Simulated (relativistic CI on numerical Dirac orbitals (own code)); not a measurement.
**Cf4+: 5f valence photoemission**

Computed with this model: Dirac-Coulomb-Breit CI, orbitals from a KLI potential per configuration, a model potential for QED, valence Slater integrals scaled by 0.8, multiplet model of photoemission in the sudden approximation; configurations [Rn] 5f8 → [Rn] 5f7; 300 K; Lorentzian 0.2 eV and Gaussian 0.3 eV FWHM. Energies are those of the free ion, without screening or charge transfer. The energies are binding energies and can lie tens of eV above those of solids. S is read from ⟨S²⟩ = S(S + 1).

Field parameters in Wybourne normalisation; cubic f-shell fields have B⁴₄ = √(5/14) B⁴₀ and B⁶₄ = −√(7/2) B⁶₀. The field is a parameter set, without covalency.

Computed curve for free ion, scaled to 100 at the maximum (points under 2 are left out and the grid is thinned):

```json
{"Energy (eV)": "51.3", "Intensity": "2.1"}
{"Energy (eV)": "51.5", "Intensity": "3.6"}
{"Energy (eV)": "51.7", "Intensity": "8.5"}
{"Energy (eV)": "51.9", "Intensity": "30.3"}
{"Energy (eV)": "52.2", "Intensity": "62.7"}
{"Energy (eV)": "52.4", "Intensity": "23.6"}
{"Energy (eV)": "52.6", "Intensity": "7.1"}
{"Energy (eV)": "52.8", "Intensity": "3.5"}
{"Energy (eV)": "53.0", "Intensity": "2.4"}
{"Energy (eV)": "53.2", "Intensity": "2.0"}
{"Energy (eV)": "53.6", "Intensity": "2.2"}
{"Energy (eV)": "53.8", "Intensity": "2.9"}
{"Energy (eV)": "54.1", "Intensity": "9.3"}
{"Energy (eV)": "54.3", "Intensity": "24.8"}
{"Energy (eV)": "54.5", "Intensity": "25.7"}
{"Energy (eV)": "54.7", "Intensity": "12.7"}
{"Energy (eV)": "54.9", "Intensity": "14.5"}
{"Energy (eV)": "55.1", "Intensity": "26.9"}
{"Energy (eV)": "55.3", "Intensity": "40.8"}
{"Energy (eV)": "55.5", "Intensity": "71.3"}
{"Energy (eV)": "55.8", "Intensity": "98.6"}
{"Energy (eV)": "56.0", "Intensity": "89.2"}
{"Energy (eV)": "56.2", "Intensity": "48.4"}
{"Energy (eV)": "56.4", "Intensity": "23.1"}
{"Energy (eV)": "56.6", "Intensity": "23.0"}
{"Energy (eV)": "56.8", "Intensity": "46.1"}
{"Energy (eV)": "57.0", "Intensity": "46.0"}
{"Energy (eV)": "57.2", "Intensity": "33.5"}
{"Energy (eV)": "57.5", "Intensity": "46.0"}
{"Energy (eV)": "57.7", "Intensity": "26.2"}
{"Energy (eV)": "57.9", "Intensity": "24.2"}
{"Energy (eV)": "58.1", "Intensity": "18.7"}
{"Energy (eV)": "58.3", "Intensity": "9.5"}
{"Energy (eV)": "58.5", "Intensity": "9.0"}
{"Energy (eV)": "58.7", "Intensity": "12.1"}
{"Energy (eV)": "58.9", "Intensity": "7.3"}
{"Energy (eV)": "59.2", "Intensity": "2.9"}
{"Energy (eV)": "59.4", "Intensity": "2.2"}
{"Energy (eV)": "59.6", "Intensity": "2.4"}
{"Energy (eV)": "59.8", "Intensity": "2.3"}
```

The ground state has S = 2.68, and the centroid lies at 55.61 eV.
